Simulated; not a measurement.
Neutral vanadium, configuration [Ar] 3d3 4s1 4p1 (not the ground configuration). Method: scalar-relativistic Kohn-Sham, SCAN, spin-polarised, spherical densities, finite nucleus; open shells are filled with parallel spins first; meta-GGA in the generalised Kohn-Sham scheme; Fermi nuclear charge, rms radius 3.6002 fm; computed with a radial shooting solver on a logarithmic mesh with Libxc functionals.

Local quantities along the radius. ELF = 1/(1 + alpha^2) is the electron localisation function; alpha = (tau - tau_W)/tau_unif compares the Pauli kinetic energy density with that of the uniform gas (summed over spins). tau is taken from the large components.

```
   r/bohr * ELF (the largest magnitude, 1, reaches the edge; | marks zero)
 0.004363 |                                                      *
 0.005038 |                                                      *
 0.005772 |                                                      *
 0.006613 |                                                      *
 0.007638 |                                                      *
  0.00875 |                                                      *
  0.01011 |                                                      *
  0.01158 |                                                      *
  0.01337 |                                                      *
  0.01532 |                                                      *
  0.01755 |                                                      *
  0.02027 |                                                      *
  0.02322 |                                                      *
  0.02682 |                                                      *
  0.03073 |                                                      *
  0.03548 |                                                     *
  0.04065 |                                                     *
  0.04658 |                                                    *
  0.05379 |                                                 *
  0.06163 |                                           *
  0.07117 |                                 *
  0.08154 |                       *
  0.09417 |                *
   0.1079 |              *
   0.1236 |                *
   0.1427 |                       *
   0.1635 |                                *
   0.1889 |                                        *
   0.2164 |                                            *
   0.2499 |                                             *
   0.2863 |                                            *
    0.328 |                                       *
   0.3788 |                        *
    0.434 |           *
   0.5012 |      *
   0.5743 |           *
   0.6632 |                          *
   0.7598 |                                       *
   0.8705 |                                           *
    1.005 |                                            *
    1.152 |                                         *
     1.33 |                                  *
    1.524 |                        *
     1.76 |               *
    2.016 |           *
     2.31 |             *
    2.668 |                    *
    3.057 |                          *
     3.53 |                                 *
    4.044 |                                 *
    4.671 |                             *
    5.351 |                       *
    6.131 |                 *
     7.08 |       *
    8.112 |  *
    9.368 |*
    10.73 *
     12.4 *
     14.2 *
```

On this mesh the ELF has minima near r = 0.11, 0.50, 2.0 bohr, which separate the shells, and maxima near 0.25 (0.84), 1.0 (0.81), 4.0 (0.62).

Self-consistent cycle (total energy in hartree, residual of the potential): 1: -949.048434, 3e+00; 2: -949.221948, 2e+00; 3: -949.313105, 4e-01; 4: -949.316848, 2e-01; 5: -949.318063, 2e-02; 6: -949.318263, 1e-02; 7: -949.318211, 3e-03; 8: -949.318203, 1e-03; 9: -949.318197, 7e-04; 10: -949.318224, 5e-04; 11: -949.318221, 5e-04; 12: -949.318220, 3e-04; 13: -949.318214, 2e-04; 14: -949.318209, 9e-05; 15: -949.318208, 5e-05; 16: -949.318207, 6e-05; 17: -949.318207, 3e-05; 18: -949.318207, 1e-05; 19: -949.318208, 9e-06; 20: -949.318208, 6e-06; 21: -949.318208, 8e-06; 22: -949.318208, 4e-06; 23: -949.318208, 2e-06.

Cost: the calculation behind this took 0.37 s (wall time) on one thread of Intel Xeon Platinum 8259CL. The host was shared with other jobs, which can slow a run.
